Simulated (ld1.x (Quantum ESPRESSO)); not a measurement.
# Pseudopotential generation for gold (Au): PAW, Wu–Cohen, fully relativistic.

Au, PAW, made with ld1.x (Quantum ESPRESSO) 7.5 (Wu–Cohen, fully relativistic). Core [Xe] 4f14, reference 5d10 6s0.5 6p0.5. Waves: 6s (bound): rcut 1.70, rcutus 1.90 bohr; 6s channel at 4.45 Ry: rcut 1.70, rcutus 1.90 bohr; 6p (bound): rcut 2.25, rcutus 2.95 bohr; 6p channel at 2.3 Ry: rcut 2.25, rcutus 2.95 bohr; 5d (bound): rcut 2.35, rcutus 2.55 bohr; 5d channel at 1.15 Ry: rcut 2.35, rcutus 2.55 bohr. Local part: all-electron potential smoothed inside 2.60 bohr (lloc = -2). Core correction: Bessel-smoothed model core inside 1.90 bohr. Augmentation charge: PSQ, inside the norm-conserving radii.

Open shells are filled in proportion to 2j + 1 (rel_dist='average').

All-electron outer shells of the reference configuration (Wu–Cohen, scalar-relativistic, ld1.x):

| shell | level (eV) | outermost node (bohr) | outermost maximum (bohr) |
| --- | --- | --- | --- |
| 4f | -82.36 | – | 0.37 |
| 5p | -61.00 | 0.52 | 0.96 |
| 5d | -8.05 | 0.56 | 1.21 |
| 6s | -6.67 | 1.11 | 2.29 |
| 6p | -1.26 | 1.32 | 3.42 |

Task: Does this generation succeed?

Result: No. ld1.x (Quantum ESPRESSO) 7.5 stopped with "run_pseudo: Errors in PS-KS equation": the pseudo-atom solver did not find the valence states with the expected number of nodes, which is the usual sign of a ghost state. Before that it printed "Warning: n=1, l=0 expected 0 nodes, found 1".

Time and hardware: the calculation behind this lasted 2.5 s of wall time on one thread (processor not recorded).
